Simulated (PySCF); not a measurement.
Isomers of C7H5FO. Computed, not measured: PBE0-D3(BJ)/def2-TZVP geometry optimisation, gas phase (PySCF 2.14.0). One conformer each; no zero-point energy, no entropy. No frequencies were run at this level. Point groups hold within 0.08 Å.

Question: Rank from lowest to highest electronic energy at this level (kcal/mol).
A. `[O:1]=[CH:2][c:3]1[cH:4][cH:5][c:6]([F:7])[cH:8][cH:9]1` with O1–C2–C3–C4 0°
B. `[O:1]=[C:2]([F:3])[c:4]1[cH:5][cH:6][cH:7][cH:8][cH:9]1` with O1–C2–C4–C5 -179°
C. `[O:1]=[CH:2][c:3]1[cH:4][cH:5][cH:6][c:7]([F:8])[cH:9]1` with O1–C2–C3–C4 0°
D. `[O:1]=[CH:2][c:3]1[cH:4][cH:5][cH:6][cH:7][c:8]1[F:9]` with O1–C2–C3–C4 1°

Answer: B (0.0), A (16.8), C (17.9), D (18.9).

Neighbours under 2.5 kcal/mol apart (O=Cc1ccc(F)cc1 and O=Cc1cccc(F)c1; O=Cc1cccc(F)c1 and O=Cc1ccccc1F) can change places with a better method, another conformer or zero-point energy.

| SMILES | E (Eh) | E rel (kcal/mol) | dipole (D) | point group | A, B, C (MHz) |
| --- | --- | --- | --- | --- | --- |
| O=C(F)c1ccccc1 | -444.52696 | 0.0 | 3.93 | Cs | 3875, 1226, 931.3 |
| O=Cc1ccc(F)cc1 | -444.50015 | 16.8 | 2.35 | Cs | 5163, 985.1, 827.2 |
| O=Cc1cccc(F)c1 | -444.49840 | 17.9 | 2.12 | Cs | 3698, 1124, 862.2 |
| O=Cc1ccccc1F | -444.49682 | 18.9 | 3.45 | Cs | 2588, 1577, 979.8 |

How do the relative energies change in single points at B97-2/pcSseg-2 (no added dispersion term) on the same geometries?

```csv
SMILES,PBE0-D3(BJ)/def2-TZVP (kcal/mol),B97-2/pcSseg-2 (kcal/mol),shift
O=C(F)c1ccccc1,0.0,0.0,0.0
O=Cc1ccc(F)cc1,16.8,16.6,-0.2
O=Cc1cccc(F)c1,17.9,17.6,-0.3
O=Cc1ccccc1F,18.9,18.8,-0.1
```

Each column counts from its own lowest isomer. The order is unchanged; the largest shift is 0.3 kcal/mol.

Wall-clock times with 14 atoms in the input: B97-2/pcSseg-2 NMR shielding (4 runs), 38 s to 3.5 min each; PBE0-D3(BJ)/def2-TZVP geometry optimisation (4 runs), 4.2 to 19 min each. They ran on 2 threads of various AMD EPYC and Intel Xeon processors. The times give a sense of scale, and aren't a controlled comparison. The hosts were shared with other jobs.
